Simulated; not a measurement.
Md89+, 12 electrons, occupied as [Ne] 3s2.

All-electron calculation, scalar-relativistic Kohn-Sham, exchange-only B88, spin-polarised, spherical densities, point nucleus. Program: a radial shooting solver on a logarithmic mesh with Libxc functionals.

Energy parts (hartree):
part                   energy
total             -23738.4393
kinetic            31664.8408
electron-nucleus  -56604.4429
Hartree             1426.4062
exchange            -225.2434

Orbitals (lengths in bohr, moments of r in powers of bohr; r(max) is where P^2 peaks):
| orbital | occ. | eigenvalue (hartree) | r(max) | <1/r> |
|---|---|---|---|---|
| 1s | 2 | -5741.862 | 0.006738 | 148.2 |
| 2s | 2 | -1380.000 | 0.04119 | 35.32 |
| 2p | 6 | -1168.788 | 0.03627 | 27.61 |
| 3s | 2 | -560.1212 | 0.1132 | 13.84 |

The highest occupied level is 3s at -15241.7 eV. For comparison, the ionisation energy in NIST's Atomic Spectra Database is 15200 eV (theoretical). In exact Kohn-Sham theory the highest level is minus the ionisation energy, but local and semilocal functionals leave it too shallow, through self-interaction and a potential that decays too fast; potentials with the right tail come closer.

Beside tabulated values, note that scalar-relativistic runs lack spin-orbit coupling.

Time and hardware: the run behind this took 0.08 s of wall time on one thread (processor not recorded).
